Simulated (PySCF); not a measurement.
The aim was a calculation of CH3Mg (SMILES [CH3][Mg+]), charge +1, singlet, at a GFN2-xTB geometry (such geometries of metal compounds can be far from the true shape) with B3LYP/aug-cc-pVDZ run with PySCF.

PySCF was given this input:
```python
from pyscf import gto, scf, dft

mol = gto.M(
    atom='''
Mg   -0.66340694   -0.39668681   -0.52537335
C     0.81021333    0.48447027    0.64163406
H     1,31116875   -0.33067603    1.18338454
H     0.29824984    1.18120060    1.32087899
H     1.49018477    1.00289557   -0.04958766
''',
    basis='aug-cc-pvdz',
    charge=1,
    spin=0,
    verbose=4,
)

mf = dft.RKS(mol)
mf.xc = 'b3lyp'
mf.kernel()
```

Output, abridged:

```
cycle= 29 E= -238.84733591449  delta_E= 0.429  |g|= 0.545  |ddm|= 1.87
  HOMO = -0.303863345811648  LUMO = -0.216655507878188  gap/eV = 2.37305
cycle= 30 E= -238.853816410902  delta_E= -0.00648  |g|= 0.533  |ddm|= 0.0272
  HOMO = -0.325186752831275  LUMO = -0.234980371952575  gap/eV = 2.45464
cycle= 31 E= -238.868231402059  delta_E= -0.0144  |g|= 0.507  |ddm|= 0.0528
  HOMO = -0.328787022383265  LUMO = -0.238079263526362  gap/eV = 2.46828
cycle= 32 E= -238.871598119261  delta_E= -0.00337  |g|=  0.5  |ddm|= 0.015
  HOMO = -0.359238764570308  LUMO = -0.268817649006523  gap/eV = 2.46048
cycle= 33 E= -238.894678387214  delta_E= -0.0231  |g|= 0.458  |ddm|= 0.0917
  HOMO = -0.359261506831112  LUMO = -0.271258016848214  gap/eV = 2.39470
cycle= 34 E= -238.89568662729  delta_E= -0.00101  |g|= 0.455  |ddm|= 0.0113
  HOMO = -0.340484581835377  LUMO = -0.28667491651107  gap/eV = 1.46424
cycle= 35 E= -238.906989806161  delta_E= -0.0113  |g|= 0.431  |ddm|= 0.051
  HOMO = -0.354787041471789  LUMO = -0.287061617037691  gap/eV = 1.84290
cycle= 36 E= -239.246444591642  delta_E= -0.339  |g|= 0.311  |ddm|= 1.78
  HOMO = -0.495163788407461  LUMO = -0.423270946159265  gap/eV = 1.95630
cycle= 37 E= -239.148505211023  delta_E= 0.0979  |g|= 0.574  |ddm|= 0.531
  HOMO = -0.336536104952533  LUMO = -0.289613020685715  gap/eV = 1.27684
cycle= 38 E= -238.899480602259  delta_E= 0.249  |g|= 0.447  |ddm|= 1.79
  HOMO = -0.35348223959821  LUMO = -0.271852558406103  gap/eV = 2.22126
cycle= 39 E= -238.886677319354  delta_E= 0.0128  |g|= 0.473  |ddm|= 0.0635
  HOMO = -0.338213164741821  LUMO = -0.285610803670864  gap/eV = 1.43138
cycle= 40 E= -238.897294676473  delta_E= -0.0106  |g|= 0.452  |ddm|= 0.0531
  HOMO = -0.326547449165071  LUMO = -0.294392343257667  gap/eV = 0.87498
cycle= 41 E= -238.904026789622  delta_E= -0.00673  |g|= 0.438  |ddm|= 0.0333
  HOMO = -0.326036720867831  LUMO = -0.294788219046461  gap/eV = 0.85032
cycle= 42 E= -238.904192660515  delta_E= -0.000166  |g|= 0.438  |ddm|= 0.00838
  HOMO = -0.355295917486741  LUMO = -0.262716901615926  gap/eV = 2.51920
cycle= 43 E= -238.879871993534  delta_E= 0.0243  |g|= 0.486  |ddm|=  0.1
  HOMO = -0.339325847809786  LUMO = -0.283501843145347  gap/eV = 1.51905
cycle= 44 E= -238.894441997265  delta_E= -0.0146  |g|= 0.458  |ddm|= 0.0607
  HOMO = -0.548238106583043  LUMO = -0.47096525085588  gap/eV = 2.10270
cycle= 45 E= -239.103690360371  delta_E= -0.209  |g|= 0.664  |ddm|= 1.81
  HOMO = -0.560638389877881  LUMO = -0.482047753545415  gap/eV = 2.13856
cycle= 46 E= -239.090771992832  delta_E= 0.0129  |g|= 0.686  |ddm|= 0.0453
  HOMO = -0.493291375898855  LUMO = -0.417964792577336  gap/eV = 2.04974
cycle= 47 E= -239.146707154435  delta_E= -0.0559  |g|= 0.584  |ddm|= 0.229
  HOMO = -0.465555859134201  LUMO = -0.388931118260441  gap/eV = 2.08507
cycle= 48 E= -239.162872065078  delta_E= -0.0162  |g|= 0.547  |ddm|= 0.119
  HOMO = -0.419106504974789  LUMO = -0.346253963042129  gap/eV = 1.98242
cycle= 49 E= -239.200749371202  delta_E= -0.0379  |g|= 0.457  |ddm|= 0.194
  HOMO = -0.363063426615315  LUMO = -0.294651931740145  gap/eV = 1.86157
cycle= 50 E= -239.245398570436  delta_E= -0.0446  |g|= 0.318  |ddm|= 0.253
SCF not converged.
SCF energy = -239.245398570436
```

Why isn't this the intended calculation, and what should change?

A coordinate of atom 3 has a decimal comma. The run doesn't converge: `SCF not converged.`. Mend: use a decimal point.
```diff
     atom='''
-Mg   -0.66340694   -0.39668681   -0.52537335
-C     0.81021333    0.48447027    0.64163406
-H     1,31116875   -0.33067603    1.18338454
-H     0.29824984    1.18120060    1.32087899
-H     1.49018477    1.00289557   -0.04958766
+Mg   -0.663407   -0.396687   -0.525373
+C     0.810213    0.484470    0.641634
+H     1.311169   -0.330676    1.183385
+H     0.298250    1.181201    1.320879
+H     1.490185    1.002896   -0.049588
 ''',
```
The mended run converges to -239.72603 Eh.
